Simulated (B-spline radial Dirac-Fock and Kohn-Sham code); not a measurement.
# Core and valence levels of Fm¹⁴⁺

System: the Fm¹⁴⁺ ion, configuration 1s2 2s2 2p6 3s2 3p6 3d10 4s2 4p6 4d10 4f14 5s2 5p6 5d10 5f5 6s2 6p1; nuclear rms radius 5.8852 fm (A = 257).

The run's input, task.json:

```json
{"items": [{
  "Z": 100,
  "q": 14,
  "cfg": [[1, 0, 2], [2, 0, 2], [2, 1, 6], [3, 0, 2], [3, 1, 6], [3, 2, 10], [4, 0, 2], [4, 1, 6], [4, 2, 10], [4, 3, 14], [5, 0, 2], [5, 1, 6], [5, 2, 10], [5, 3, 5], [6, 0, 2], [6, 1, 1]],
  "A": 257,
  "rrms": 5.8852,
  "do": ["binding"]
}]}
```

Launch: `python xray_run.py task.json out`

Level of theory: ΔSCF Dirac-Fock with Breit, self-energy and vacuum polarisation, finite nucleus, configuration average; a radial B-spline solver. The model has no electron correlation. Energies are counted from the vacuum level.

All terms are in eV, carry their sign (relaxation lowers the binding energy) and add up to the binding energy; ⟨r⟩ is the mean radius of the orbital in the initial state.

| subshell | −ε (Koopmans) | relaxation | Gaunt | retardation | self-energy | vacuum polarisation | binding energy | ⟨r⟩ (bohr) |
| --- | --- | --- | --- | --- | --- | --- | --- | --- |
| K | 143303.1 | -107.06 | -714.89 | 69.68 | -483.79 | 137.63 | 142204.7 | 0.012 |
| L1 | 28076.4 | -61.55 | -91.30 | 7.37 | -84.05 | 23.44 | 27870.3 | 0.049 |
| L2 | 27141.3 | -68.10 | -152.59 | 13.39 | -11.22 | 3.76 | 26926.5 | 0.040 |
| L3 | 21289.7 | -60.07 | -91.92 | 23.01 | -7.83 | -0.66 | 21152.2 | 0.051 |
| M1 | 7565.9 | -32.84 | -18.89 | 1.61 | -19.74 | 5.56 | 7501.6 | 0.129 |
| M2 | 7137.4 | -34.70 | -31.12 | 2.17 | -3.17 | 0.99 | 7071.6 | 0.121 |
| M3 | 5747.6 | -30.32 | -18.23 | 4.81 | -2.15 | -0.21 | 5701.5 | 0.141 |
| M4 | 5086.8 | -34.35 | -13.82 | 1.41 | 1.16 | -0.24 | 5041.0 | 0.121 |
| M5 | 4821.7 | -32.98 | -9.80 | 1.54 | 0.51 | -0.22 | 4780.7 | 0.127 |
| N1 | 2263.6 | -13.36 | -4.65 | 0.41 | -5.42 | 1.54 | 2242.2 | 0.279 |
| N2 | 2063.8 | -13.65 | -7.70 | 0.51 | -0.76 | 0.26 | 2042.5 | 0.276 |
| N3 | 1681.6 | -11.47 | -4.08 | 1.21 | -0.50 | -0.08 | 1666.7 | 0.313 |
| N4 | 1368.1 | -11.93 | -2.52 | 0.22 | 0.37 | -0.08 | 1354.1 | 0.307 |
| N5 | 1299.8 | -11.32 | -1.53 | 0.26 | 0.20 | -0.08 | 1287.4 | 0.318 |
| N6 | 886.3 | -12.51 | -0.19 | -0.09 | 0.35 | -0.06 | 873.8 | 0.301 |
| N7 | 867.6 | -12.18 | 0.27 | -0.08 | 0.28 | -0.06 | 855.8 | 0.306 |
| O1 | 737.9 | -3.74 | -1.19 | 0.10 | -1.45 | 0.41 | 732.0 | 0.567 |
| O2 | 652.1 | -3.60 | -1.90 | 0.12 | -0.16 | 0.06 | 646.7 | 0.583 |
| O3 | 551.4 | -2.75 | -0.94 | 0.31 | -0.10 | -0.03 | 547.9 | 0.655 |
| O4 | 421.5 | -2.39 | -0.45 | 0.04 | 0.12 | -0.03 | 418.8 | 0.703 |
| O5 | 405.7 | -2.17 | -0.23 | 0.05 | 0.07 | -0.02 | 403.4 | 0.726 |
| O6,7 | 259.8 | -1.39 | 0.11 | -0.02 | 0.08 | -0.02 | 258.5 | 0.863 |
| P1 | 294.8 | -0.55 | -0.34 | 0.03 | -0.43 | 0.12 | 293.6 | 1.102 |
| P2,3 | 247.8 | -0.34 | -0.36 | 0.07 | -0.03 | 0.00 | 247.2 | 1.287 |

For the deepest level, K (1s), the Breit terms make up -0.454 % of the binding energy, QED -0.243 % and orbital relaxation -0.075 %.

Going to the tabulated ground configuration of the next ion removes an electron from P2,3 (6p), computed at 247.2 eV. NIST lists 276 ± 14 eV as the ionisation energy of this species (theoretical), +28.84 eV from the computed value. Where a p, d or f shell is open in either ion the computed value averages over both j values and all terms, while the table refers to the lowest levels; that difference holds spin-orbit splitting (largest in heavy or highly charged ions), term energies where several electrons share open shells, and correlation, and it can reach 10 % or more.
